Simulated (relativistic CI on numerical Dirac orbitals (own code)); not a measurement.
Line list: Electric-dipole lines, Rn⁶⁺

Calculated at this level of theory: Dirac-Coulomb-Breit CI, orbitals from a KLI potential per configuration, model QED, unscaled Slater integrals (own radial code, finite nucleus).

CI space (outside the closed core [Xe] 4f14): 5d10 6s2, 5d10 6s 6p, 5d10 6p2, 5d10 6s 6d, 5d10 5f2, 5d10 6s 6f, 5d10 6d2, 5d10 6s 5f, 5d10 5f 6p, 5d10 6s 6g, 5d10 6s 7s, 5d9 6s2 5f, 5d10 6p 6d, 5d10 6s 7p, 5d9 6s2 6p, 5d10 6f2, 5d10 5f 6d, 5d10 5g2, 5d10 6p 6f, 5d10 6s 7d, 5d9 6s2 5g, 5d10 6s 8s, 5d10 5g 6p, 5d10 6s 5g, 5d10 6s 8p, 5d10 6g2, 5d10 6p 6g, 5d10 6s 8d, 5d10 5f 6f, 5d9 6s2 7s. Double excitations out of closed p, d and f shells are left out; levels of such configurations are missing from the list, as are those of other unlisted configurations, and high levels can miss mixing partners. These lack a partner that the ground configuration has and come out too high: 5d9 6s2 5f, 5d9 6s2 6p, 5d9 6s2 5g, 5d9 6s2 7s.

```csv
λ vac (Å),Lower,Upper,A (s⁻¹),gf,Branching (%)
141.80,5d10 6s2 1S_0 [1],5d9 6s2 5f 1P°_1 [180],1.85e+12,1.68e+01,98.9
488.14,5d10 6s 6p 3P°_1 [3],5d10 6s 6d 3D_2 [13],2.03e+10,3.63e+00,98.5
489.19,5d10 6s 5f 3F°_2 [9],5d10 6s 5g 3G_3 [71],1.99e+10,4.99e+00,91.1
489.36,5d10 6s 5f 3F°_3 [10],5d10 6s 5g 3G_4 [72],2.03e+10,6.55e+00,90.5
489.82,5d10 6s 5f 3F°_4 [11],5d10 6s 5g 3G_5 [73],2.35e+10,9.29e+00,98.3
496.83,5d10 6p2 3P_0 [6],5d10 6p 6d 3D°_1 [40],2.32e+10,2.58e+00,75.5
503.66,5d10 6s 5f 1F°_3 [12],5d10 6s 5g 1G_4 [74],2.36e+10,8.07e+00,93.8
586.61,5d10 6s 6d 3D_2 [13],5d10 6p 6d 3D°_3 [62],2.09e+10,7.54e+00,65.4
587.04,5d10 6s2 1S_0 [1],5d10 6s 6p 1P°_1 [5],1.14e+10,1.77e+00,100.0
587.70,5d10 6s 6p 3P°_2 [4],5d10 6s 6d 3D_3 [16],1.53e+10,5.53e+00,99.9
590.34,5d10 6s 6d 3D_2 [15],5d10 6p 6d 3P°_2 [65],1.81e+10,4.73e+00,69.1
593.34,5d10 6s 6p 3P°_2 [4],5d10 6s 6d 3D_2 [15],1.19e+10,3.14e+00,86.3
595.24,5d10 6s 6p 1P°_1 [5],5d10 6s 6d 1D_2 [17],2.67e+10,7.09e+00,89.2
607.77,5d10 6p 6d 3D°_3 [62],5d10 6d2 3F_4 [159],2.80e+10,1.39e+01,76.5
615.17,5d10 6p2 3P_1 [8],5d10 6p 6d 3P°_2 [39],1.10e+10,3.11e+00,62.5
617.74,5d10 6p 6d 3F°_4 [60],5d10 6p 6f 3G_5 [154],2.50e+10,1.58e+01,98.4
620.91,5d10 6s 6d 1D_2 [17],5d10 6p 6d 1F°_3 [70],3.20e+10,1.29e+01,82.0
621.16,5d10 6s 6d 3D_3 [16],5d10 6p 6d 3F°_4 [60],2.04e+10,1.06e+01,99.9
627.88,5d10 6p 6d 1F°_3 [70],5d10 6d2 1G_4 [166],3.73e+10,1.98e+01,87.3
1445.8,5d10 6s 7p 3P°_2 [27],5d10 6s 7d 3D_3 [61],2.84e+09,6.23e+00,48.9
```

Terms are leading LS components. Brackets give the number of a level in order of energy, since labels repeat. The list gives strong lines, with weight on those to low levels, without lines whose two gauges differ by over a factor of 2.5, among the lowest 180 of 281 levels, so that lines to higher ones, which can be the strongest, are missing. Levels whose partners in the same complex of configurations lie outside the list can be far off, and so can their lines. Rates are taken at the computed energies, electric ones in the length gauge.

At this charge configurations can still be misplaced by up to about 7 % of their energy. Levels and lines within the n = 5 or 6 shells can be off by up to 10 % or somewhat more, and those that change n by about 2 %, since core polarisation is missing. Levels that differ in their count of f electrons can be misplaced by several ten thousand cm⁻¹, since the correlation energy of f electrons is missing or only estimated; rates across such gaps can be off by orders of magnitude.

(1) From the table, what is the radiative lifetime of 5d9 6s2 5f 1P°_1?

## Answers

(1) The listed rates from this level add up to about 1.85e+12 s⁻¹, 99 % of its decay; with all channels τ = 5.33e-13 s.

LS names give the leading component of a level, which can be under half, so a name can repeat, a term be missing and a line seem to break the LS rules.

The calculation behind this took 3.4 s of wall time on one thread of Intel Xeon Platinum 8559C (Emerald Rapids). The host was shared with other jobs, which can slow a run.
